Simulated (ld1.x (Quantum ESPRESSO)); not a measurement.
Building the PAW potential for fluorine (PBE, scalar-relativistic).

fluorine (F), PAW, made with ld1.x (Quantum ESPRESSO) 7.5 (PBE, scalar-relativistic). Core [He], reference 2s1.75 2p5.25. Waves: 2s (bound): rcut 0.40, rcutus 0.50 bohr; 2s channel at -1.05 Ry: rcut 0.40, rcutus 0.50 bohr; 2p (bound): rcut 1.55, rcutus 1.70 bohr; 2p channel at 3.75 Ry: rcut 1.55, rcutus 1.70 bohr. Local part: all-electron potential smoothed inside 1.50 bohr (lloc = -2). Core correction: a·sin(br)/r model core, default radius (core density twice the valence density). Augmentation charge: BESSEL, radius 0.40 bohr.

**Question.** Does the generator finish with these settings?

**Answer.** No. ld1.x (Quantum ESPRESSO) 7.5 stopped with "run_pseudo: Errors in PS-KS equation": the pseudo-atom solver did not find the valence states with the expected number of nodes, which is the usual sign of a ghost state. Before that it printed "Warning: n=1, l=0 expected 0 nodes, found 1".

The run behind this lasted 0.59 s of wall time on one thread (processor not recorded).
